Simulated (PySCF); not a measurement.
BrCl2FGe. Atoms are numbered in the order given.

```xyz
5

F     -0.6620    -1.9509     0.0000
Ge    -0.4069    -0.2292     0.0000
Cl    -1.3406     0.5589     1.7598
Cl    -1.3406     0.5589    -1.7598
Br     1.8446     0.1683     0.0000
```

Geometry: PBE-D3(BJ)/def2-SVP.

The numbers are results of CAM-B3LYP/def2-TZVP in PySCF, not measurements.

ESP charges are fitted to the potential on shells at 1.4 to 2.0 van der Waals radii. Atomic charges (e):

```tsv
atom	Mulliken	meta-Löwdin	Löwdin	ESP fit	IAO
F1	-0.34	-0.48	-0.13	___	-0.50
Ge2	0.94	1.14	-0.37	___	1.18
Cl3	-0.21	-0.24	0.16	___	-0.25
Cl4	-0.21	-0.24	0.16	___	-0.25
Br5	-0.18	-0.18	0.16	___	-0.17
```

Task: Complete the blanks. (Estimate from the structure and the level; the computed values follow.)

Result: 
- F1, ESP fit: -0.13
- Ge2, ESP fit: 0.12
- Cl3, ESP fit: -0.01
- Cl4, ESP fit: -0.01
- Br5, ESP fit: 0.03
